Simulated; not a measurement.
Reactions of CH₄BClFGa (`FC[B](Cl)[GaH2]`).

Calculated with an electronic-structure code (gas phase, PBE0-D4/def2-TZVP geometries, no zero-point term in ΔE). CCSD(T)/CBS is the MP2 limit (def2-TZVPP, def2-QZVPP) plus CCSD(T) − MP2 in def2-TZVPP, frozen cores. This one scheme is used for every species. Functionals use def2-TZVPP. For Ga outer-core shells are correlated without core-valence functions, which leaves a few kJ/mol of doubt a bond. Scalar relativity is left out up to krypton. One conformer a species, not always the lowest.

| reaction | ωB97X-V (kcal/mol) | CCSD/CBS(def2) (kcal/mol) | PBE-D4 (kcal/mol) | CCSD(T)/CBS(def2) (kcal/mol) |
| --- | --- | --- | --- | --- |
| `FC[B](Cl)[GaH2]` + NH₃ → `[NH2][GaH2]` + `FCBCl` | -14.4 | -14.3 | -11.9 | -14.1 |
| `FC[B](Cl)[GaH2]` + `N#CO` → `N#C[O][GaH2]` + `FCBCl` | -26.9 | -26.0 | -23.7 | -25.7 |
| `FC[B](Cl)[GaH2]` + `C=CNC` → `CB(Cl)CF` + `C=C[NH][GaH2]` | -36.8 | -38.1 | -35.4 | -38.4 |
| `FC[B](Cl)[GaH2]` + H₂ → `FCBCl` + `[GaH3]` | -6.3 | -5.4 | -3.0 | -4.1 |
| `FC[B](Cl)[GaH2]` + `C[SiH2]C#N` → `N#C[SiH2][GaH2]` + `CB(Cl)CF` | -8.4 | -7.5 | -9.3 | -7.4 |
| `FC[B](Cl)[GaH2]` + `O[SiH3]` → `FCB(Cl)O[SiH3]` + `[GaH3]` | -35.1 | -33.8 | -31.7 | -33.4 |
| `FC[B](Cl)[GaH2]` + NH₃ → `NB(Cl)CF` + `[GaH3]` | -31.0 | -29.2 | -28.4 | -28.8 |
| `FC[B](Cl)[GaH2]` + CH₃NH₂ → `CNCF` + `Cl[BH][GaH2]` | 5.9 | 6.9 | 6.6 | 6.8 |
| `FC[B](Cl)[GaH2]` + `O[SiH3]` → `[SiH3][O][GaH2]` + `FCBCl` | -22.2 | -21.6 | -18.7 | -21.3 |
| `FC[B](Cl)[GaH2]` + H₂O → `OB(Cl)CF` + `[GaH3]` | -32.1 | -29.5 | -29.1 | -29.0 |

Largest T1 diagnostic: 0.015, for `N#C[O][GaH2]`.

Wall times of runs on species here (2 to 11 atoms): PBE-D4/def2-TZVPP single point (22 runs), 0.1 to 4.5 s each; wB97X-V/def2-TZVPP single point (22 runs), 0.15 to 14 s each; PBE0-D4/def2-TZVP relaxation (22 runs), 0.15 s to 2.6 min each; PBE0-D4/def2-TZVP vibrational analysis (21 runs), 0.15 s to 5.1 min each. They ran on 2 to 4 threads of various AMD EPYC, Arm Neoverse and Intel Xeon processors (where recorded). Some hosts were shared, so the times are rough. The program was a development build.
